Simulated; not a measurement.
A nudged elastic band was laid between two geometries of CH6BClS (10 atoms, charge 0, multiplicity 1).

The calculation used RKS PBE/def2-SVP.

| Property | Result |
| --- | --- |
| movable images | 7 |
| climbing image | yes |
| spring | 5.0 eV/Å² |
| optimiser | quadratic models (default) |
| start path | through a guess of the saddle point |
| force threshold | 0.03 eV/Å |
| iteration limit | 60 |
| end points | relaxed |

Image 0:

```xyz
10
Properties=species:S:1:pos:R:3
B 0.131 0.093 0.220
Cl 0.218 -0.829 1.814
C 1.413 -0.010 -0.722
H 1.456 -1.048 -1.118
H 1.366 0.663 -1.604
H 2.374 0.164 -0.193
H -0.978 0.052 -0.297
S 0.047 2.161 0.787
H 1.102 2.207 1.655
H -0.845 2.024 1.811
```

Image 8:

```xyz
10
Properties=species:S:1:pos:R:3
B 0.105 0.909 -0.366
Cl -0.374 -0.933 2.682
C 1.420 0.157 -0.749
H 1.360 -0.856 -0.289
H 1.474 -0.020 -1.844
H 2.361 0.630 -0.407
H -0.981 0.592 -0.814
S -0.017 2.290 0.788
H 1.304 2.408 1.119
H -0.369 0.299 2.233
```

(1) Which bonds break or form, and what moves?

(2) What energy profile does the band end with?

(3) What is the geometry of the highest image?

(4) What are the harmonic wavenumbers there?

## Answers

(1) Bonds broken: B1–Cl2, S8–H10. Bonds formed: Cl2–H10. CH6BClS becomes CH5BS + ClH.

(2) The run converged. The highest image is number 4 of 0 to 8, 0.54 eV above the first end and 0.40 eV above the last; the last end lies 0.14 eV above the first. A vibrational analysis at the climbing image gives one clearly imaginary mode, 442i cm⁻¹: a first-order saddle point. The orbitals stay closed-shell, which can raise the energy where a bond breaks towards radicals; this wasn't checked here.

```csv
image,path coordinate (Å),energy (eV),B1–Cl2 (Å),S8–H10 (Å),Cl2–H10 (Å)
0,0.00,0.00,1.84,1.36,3.04
1,0.48,0.02,1.84,1.36,2.86
2,0.96,0.07,1.86,1.37,2.52
3,1.44,0.26,1.94,1.42,1.98
4,1.92,0.54,2.22,1.73,1.50
5,2.45,0.30,2.76,2.13,1.34
6,2.98,0.17,3.26,2.38,1.31
7,3.52,0.14,3.54,2.47,1.31
8,4.05,0.14,3.59,2.49,1.31
```

(3) 
```xyz
10
Properties=species:S:1:pos:R:3
B 0.024 0.435 0.044
Cl -0.072 -0.583 2.011
C 1.388 0.052 -0.645
H 1.425 -1.024 -0.908
H 1.471 0.621 -1.598
H 2.284 0.290 -0.036
H -1.059 0.131 -0.412
S -0.144 2.214 0.832
H 1.180 2.430 1.088
H -0.212 0.911 1.975
```

(4) 442i, 201, 210, 248, 331, 356, 468, 638, 708, 752, 868, 871, 938, 983, 1090, 1232, 1274, 1377, 1393, 2571, 2592, 2961, 3044, 3067 cm⁻¹.

Run time: 3 min on 2 threads of Intel(R) Xeon(R) Platinum 8259CL CPU @ 2.50GHz (Skylake/Cascade Lake), with other jobs on the host, peak memory 0.16 GiB.
